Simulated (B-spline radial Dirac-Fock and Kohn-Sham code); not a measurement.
These are calculated numbers from a radial finite-basis atomic code; the model is one-electron (LDA, Dirac) transition rates at Dirac-Fock energies. Free neutral atoms.

Task: Order these holes by natural width, smallest first.
A. Rg L2 (2p1/2)
B. At M5 (3d5/2)
C. Pu L3 (2p3/2)
D. Tm M4 (3d3/2)
E. Cu L3 (2p3/2)

Result: E (0.632 eV), D (2.37 eV), B (2.97 eV), C (8.65 eV), A (18.1 eV).
